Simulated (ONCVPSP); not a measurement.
## Logarithmic derivatives: actinium (Ac), ONCV

* Element: Ac (Z = 89)
* Generator: ONCVPSP 4.0.1
* Type: optimised norm-conserving Vanderbilt (ONCV)
* Functional: LDA (Perdew-Wang 92)
* Relativity: scalar-relativistic
* Frozen core: [Xe] 4f14 5d10
* Valence charge: 11
* Reference configuration: 6s2 6p6 6d1 (charge +2)
* Partial waves: 6s: rc 1.70 bohr, ncon 3, nbas 6, qcut 3.1 1/bohr, 3 projectors, debl 3.3 Ha; 6p: rc 2.40 bohr, ncon 4, nbas 8, qcut 4.9 1/bohr, 2 projectors, debl 1.6 Ha; 6d: rc 2.70 bohr, ncon 3, nbas 7, qcut 3.5 1/bohr, 2 projectors, debl 2.8 Ha; f scattering state at 0.17 Ha: rc 2.55 bohr, ncon 4, nbas 8, qcut 5 1/bohr, 2 projectors, debl 0.5 Ha
* Local potential: polynomial inside 1.35 bohr (lpopt 5, dvloc0 -1 Ha)
* Core correction: none

In the f channel the program set the typed energies aside and used -0.455, 0.045 Ha.

The phase is arctan(r·R′/R) of the radial function R(r), unwrapped; energies in Ha, scanned from -3 to 5 Ha. A pole is an energy at which the radial function vanishes at the test radius. The pseudo phase is shifted by a multiple of π to meet the all-electron one at the reference energy, and phase errors are pseudo minus all-electron; the curves can meet again beyond the range given. Levels narrower than the energy grid can be missing from the lists of poles.

Q: For each channel, where are the poles, and over which energies does the pseudopotential scatter like the atom?

A:

```
channel  radius (bohr)  reference energy (Ha)  poles, all-electron      poles, pseudo  unbroken range about the reference energy with phases within 0.05 rad  phase error 1 Ha above the reference energy (rad)
      s           1.72                  -1.96                 0.30               0.30                                                        the whole range                                             +0.000
      p           2.44                  -1.20          -0.57, 4.45        -0.57, 4.39                                                        the whole range                                             -0.008
      d           2.73                  -0.50           0.42, 4.46   0.41, 2.79, 4.65                                                              below 2.7                                             -0.003
      f           2.59                  -0.45          -0.23, 2.66  -0.23, 1.21, 4.56                                                              below 0.5                                             -0.076
```

Note: ghosts flagged at negative energy: p at -5.1 eV; GHOST(+) flagged for d at 75.4 eV, s at 88.9 eV. A true bound ghost makes a file unfit for plane-wave use.

Phases in the f channel:

```
E (Ha)  all-electron  pseudo
 -2.98         1.369   1.367
 -2.54         1.346   1.343
 -2.10         1.311   1.308
 -1.66         1.255   1.252
 -1.22         1.138   1.133
 -0.78         0.616   0.610
 -0.34        -1.437  -1.437
  0.10        -1.837  -1.837
  0.54        -2.398  -2.470
  0.98        -3.932  -4.355
  1.42        -4.428  -5.074
  1.86        -4.582  -7.151
  2.30        -4.663  -7.573
  2.74        -4.723  -7.693
  3.18        -4.780  -7.754
  3.62        -4.853  -7.795
  4.06        -4.996  -7.825
  4.50        -5.591  -7.851
  4.94        -7.283  -7.874
```

Cost: the ONCVPSP run behind this took 5.5 s of wall time on one thread (processor not recorded).
